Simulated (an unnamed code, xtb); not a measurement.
System: LaBr2, net charge 0, doublet state. The spin state was set by rule; other spins were not relaxed. SMILES: [Br][La][Br]

Atoms: La1, Br2, Br3. Bonds: La1-Br2, La1-Br3.

Optimised bond lengths (Å) and angles (degrees) at several levels: GFN-FF with xtb; GFN2-xTB with xtb; B3LYP-D3(BJ)/def2-TZVP with the unnamed code.

```
coordinate   GFN-FF  GFN2-xTB  B3LYP-D3(BJ)/def2-TZVP
-----------  ------  --------  ----------------------
La1-Br2       2.624     2.776                     ___
Br2-La1-Br3   179.9     179.7                     ___
```

Problem. What belongs in the gaps?

Solution. 
- La1-Br2, B3LYP-D3(BJ)/def2-TZVP: 2.760
- Br2-La1-Br3, B3LYP-D3(BJ)/def2-TZVP: 116.7
